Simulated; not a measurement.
Problem. Isoelectronic series with 91 electrons, each ion in its NIST ground configuration. Method: Dirac Kohn-Sham, PBEsol, spin-unpolarised, spherical densities, finite nucleus; open shells are shared between the two j in proportion to 2j + 1; Fermi nuclear charge, rms radius of each element as measured or else 0.836 A^(1/3) + 0.57 fm; computed with a radial shooting solver on a logarithmic mesh with Libxc functionals. Total energies (hartree) and mean radii <r> (bohr) (* marks an orbital that is empty in some or all of the ions):

| ion | configuration | E (hartree) | 5f7/2 | 6d5/2* |
|---|---|---|---|---|
| Pa | [Rn] 5f2 6d1 7s2 | -27279.6492 | 1.658 | 3.422 |
| U+ | [Rn] 5f3 7s2 | -28057.7754 | 1.486 | 2.936 |
| Np2+ | [Rn] 5f5 | -28852.3500 | 1.484 | 2.858 |
| Pu3+ | [Rn] 5f5 | -29661.0335 | 1.311 | 2.500 |
| Am4+ | [Rn] 5f5 | -30485.8751 | 1.200 | 2.260 |
| Cm5+ | [Rn] 5f5 | -31327.0633 | 1.117 | 2.082 |
| Cf7+ | [Rn] 5f5 | -33056.3350 | 0.9963 | 1.825 |
| Es8+ | [Rn] 5f5 | -33945.6617 | 0.9495 | 1.727 |
| Fm9+ | [Rn] 5f5 | -34851.5620 | 0.9087 | 1.642 |
| Md10+ | [Rn] 5f5 | -35774.8700 | 0.8726 | 1.568 |
| No11+ | [Rn] 5f5 | -36715.6941 | 0.8402 | 1.502 |
| Lr12+ | [Rn] 5f5 | -37673.8809 | 0.8109 | 1.443 |

Estimate the row of Bk6+ ([Rn] 5f5).

Solution. E (hartree) -32183.6878; 5f7/2 1.051; 6d5/2* 1.941.

Time and hardware: 13 timed runs behind this needed 0.18 to 0.21 s of wall time each (median 0.19 s), on one thread (processor not recorded).
